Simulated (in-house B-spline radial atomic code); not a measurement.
**Removing one electron from Md69+**

Closed shell [Ar] 3d10 4s2 (4p1/2)2. Computed with an all-electron radial atomic-structure program (B-spline basis): Koopmans values of Dirac-Hartree-Fock plus a diagonal self-energy, in second order or with its direct term screened (direct RPA, with the hole-particle interaction, or full time-dependent Hartree-Fock), linearised in energy; no-pair Dirac-Coulomb Hamiltonian, finite nucleus. Shifts add to the Koopmans value (the ΔSCF shift is orbital relaxation alone); the final value takes TDHF screening with Breit and QED.

The shells are closed in jj coupling only; the real ground state mixes other jj configurations.

Command:
```bash
python run_mb.py task.json out
```
Settings (nuclear radius in fm, box in bohr, cutoff in hartree; a minus after a letter marks j = l - 1/2):
```
basis_form          2
Z                   101
core_configuration  [Ar] 3d10 4s2 4p-2
rms_radius          5.89206
mass_number         258
speed_of_light      137.036
box_radius          2.034
lmax                7
intervals           55
virtual_cutoff      40804.0
```

Time taken, with all properties: 36 s on 1 thread of Arm Neoverse N1, on a shared host.

Energies in eV:

```json
{"subshell": "4p1/2", "Koopmans": "5595.39", "ΔSCF shift": "-0.590", "second order": "?", "direct RPA": "?", "hole-particle": "?", "TDHF": "?", "Breit + QED": "?", "final": "?"}
{"subshell": "4s1/2", "Koopmans": "5772.57", "ΔSCF shift": "-0.537", "second order": "1.150", "direct RPA": "1.225", "hole-particle": "1.106", "TDHF": "1.122", "Breit + QED": "-12.420", "final": "5761.27"}
```

What does the self-energy do to 4p1/2?

It shifts the removal energy by 1.644 eV in second order, 1.583 with direct RPA, 1.601 with the hole-particle term and 1.629 with TDHF screening (quasi-particle weight 0.998); Breit and QED add -12.137 eV. The final value is 5584.88 eV, against 5580 ± 50 eV (NIST, tabulated theory).
